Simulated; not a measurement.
Someone proposes this structure and relaxes it. In2Cl4, start arrangement: trans-bent.

```xyz
6

In     0.0000     0.0000    -1.4200
In     0.0000     0.0000     1.4200
Cl    -1.3420     1.8544    -2.2740
Cl    -1.3420    -1.8544    -2.2740
Cl     1.3420     1.8544     2.2740
Cl     1.3420    -1.8544     2.2740
```
Charge 0, spin multiplicity 1.

Question: What does the optimisation end at, by B3LYP (VWN5)-D3(BJ)/def2-TZVP with def2 ECPs, restricted?

Answer: After 7 energy evaluations the energy has fallen by 30.5 kcal/mol and the network of the start is kept, and the end is planar, 5 bonds (4 Cl with 1 neighbour, 2 In with 3 neighbours), SMILES [Cl][In]([Cl])[In]([Cl])[Cl]. The end point (D2h): not proven a minimum (small imaginary modes left: 12i cm⁻¹).

Final geometry:
Bond lengths (Å): In1–In2 2.775, In1–Cl3 2.339, In1–Cl4 2.339, In2–Cl5 2.339, In2–Cl6 2.339; angles (°): In2–In1–Cl3 123.0, In2–In1–Cl4 123.0, Cl3–In1–Cl4 114.0, In1–In2–Cl5 123.0, In1–In2–Cl6 123.0, Cl5–In2–Cl6 114.0.

Another start of this set ends 0.99 kcal/mol lower at this level (three-dimensional, 5 bonds (4 Cl with 1 neighbour, 2 In with 3 neighbours); that end against this one: another conformation, Cl–In–In–Cl torsions 90° against 0/180°; D2d). Spin–orbit coupling is left out, which matters for heavy atoms. Bonds are judged by distance (1.2 times the sum of covalent radii, 1.32 for bridging hydrogen, 1.5 where pieces are held stiffly; atoms across a flat four-ring of two O, N, S or halogen bridges, and doubly bridged s-block atoms, are not joined).
